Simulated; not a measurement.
## Counterpoise correction, worked out

The pair of C2H2 (SMILES C#C, atoms 1–4) and SiH3Cl (SMILES [SiH3]Cl, atoms 5–9), both closed shells, in one local arrangement (a lower one may exist), relaxed at PBE0-D4/def2-TZVP:

```
atom    x (Å)    y (Å)    z (Å)
  C1  -0.5967  -0.5167  -2.1890
  C2   0.4714  -0.0191  -1.9766
  H3  -1.5454  -0.9594  -2.3835
  H4   1.4187   0.4239  -1.7741
 Si5  -0.0719   0.1625   1.6838
 Cl6   1.7922   0.9375   1.2742
  H7  -0.1082  -1.2464   1.2357
  H8  -1.0877   0.9745   0.9797
  H9  -0.2724   0.2431   3.1497
```

Computed with an electronic-structure code (basis: def2-TZVPPD); correlated methods freeze the cores.

CCSD(T) total energies in eV:

| system | geometry | basis functions | energy |
| --- | --- | --- | --- |
| pair | pair | all | -22525.99602 |
| C2H2 | as in the pair | all (partner as ghosts) | -2100.45152 |
| SiH3Cl | as in the pair | all (partner as ghosts) | -20425.48191 |
| C2H2 | as in the pair | its own | -2100.44260 |
| SiH3Cl | as in the pair | its own | -20425.46898 |
| C2H2 | free (PBE0-D4 minimum) | its own | -2100.44219 |
| SiH3Cl | free (PBE0-D4 minimum) | its own | -20425.46936 |

(1) Work out the interaction energy with and without the counterpoise correction, the superposition error, and the binding energy from the relaxed fragments.

No T1 diagnostic of these runs exceeds 0.014.

Results:

(1) Without correction: -22525.99602 − (-2100.44260) − (-20425.46898) = -0.08444 eV.
With correction (each fragment in the whole basis): -22525.99602 − (-2100.45152) − (-20425.48191) = -0.06259 eV = -1.44 kcal/mol.
The superposition error is the difference, 0.02185 eV, 26 % of the uncorrected value: each fragment borrows its partner's functions.
Deformation from the free shapes: -0.00041 eV for C2H2 and 0.00038 eV for SiH3Cl (a small negative value is possible, since the free shapes are minima of another method).
Binding energy from relaxed fragments: -0.06259 + (-0.00041) + 0.00038 = -0.06262 eV = -1.44 kcal/mol (electronic, without zero-point energy; negative means bound). For comparison, the corrected interaction energy by CCSD(T) at an estimated basis limit (MP2 extrapolated from triple and quadruple zeta, plus CCSD(T) − MP2 in triple zeta) is -0.077 eV; triple zeta with the correction binds less.

For scale, one of the runs: CCSD(T)/def2-TZVPPD, 258 basis functions, launched by `dft run in.yaml --threads 4 --pin off --events-out ev --progress --plain --max-ram 9574MiB`. The run took 91 s on 4 CPU threads of an Arm Neoverse V2 (shared host), with 5.6 GiB of host memory at its peak.
